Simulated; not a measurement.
`[SiH3]C[SiH2]P` + `[NH2][Al]([F])[F]` → `[NH2][Al]([F])[PH2]` + `F[SiH2]C[SiH3]`  (redistribution)

Calculated with an electronic-structure code (gas phase, PBE0-D4/def2-TZVP geometries, no zero-point term in ΔE). CCSD(T)/CBS is the MP2 limit (def2-TZVPP, def2-QZVPP) plus CCSD(T) − MP2 in def2-TZVPP, frozen cores. DFT in def2-TZVPP. HSE06 is defined as in plane-wave codes. Each species was taken in one conformer, which may not be the lowest.

Question: Is it downhill or uphill in electronic energy at CCSD(T)/CBS, and by how much? (Estimate.)

Answer: The calculation gave: Uphill: ΔE = +18.5 kJ/mol.

Question: What do these levels give: LDA (SPW92), BLYP-D4, HSE06-D4, r2SCAN, RPA@PBE/def2-TZVPP, HF/def2-SVP, MP2/def2-SVP, CCSD/def2-SVP, CCSD(T)/def2-SVP, SCS-MP2/def2-TZVPP, HF/def2-QZVPP, SCS-MP2/def2-QZVPP? (Best estimate.)

Answer: Computed: LDA (SPW92) 14.9, BLYP-D4 20.5, HSE06-D4 18.3, r2SCAN 16.7, RPA@PBE/def2-TZVPP 16.6, HF/def2-SVP 20.6, MP2/def2-SVP 32.9, CCSD/def2-SVP 30.7, CCSD(T)/def2-SVP 31.0, SCS-MP2/def2-TZVPP 19.1, HF/def2-QZVPP 9.6, SCS-MP2/def2-QZVPP 19.2 kJ/mol.

Largest T1 diagnostic among the species: 0.013.

In def2-TZVPP, CCSD(T) changes the Hartree–Fock value by +9.5 kJ/mol (the triples alone add +0.8 kJ/mol) and MP2 changes it by +12.1 kJ/mol. The D4 term adds +4.9 kJ/mol with B3LYP and +2.7 kJ/mol with PBE0; it sums over pairs of atoms, weighted by their polarisabilities, and B3LYP, whose exchange is more repulsive, gets the larger term.

B3LYP here is the variant with VWN-RPA as its local correlation; programs differ in this.

Wall-clock times of runs on species here (6 to 13 atoms): BLYP-D4/def2-TZVPP single point (4 runs), 0.9 to 2.4 s each; PBE0-D4/def2-TZVPP single point (4 runs), 1.1 to 4.7 s each; MP2/def2-QZVPP single point (4 runs), 7.5 to 34 s each; PBE0-D4/def2-TZVP vibrational analysis (4 runs), 30 s to 2.8 min each. They ran on 2 to 4 threads of various AMD EPYC, Arm Neoverse and Intel Xeon processors. The hosts were shared, so the times are rough. The program was a development build.
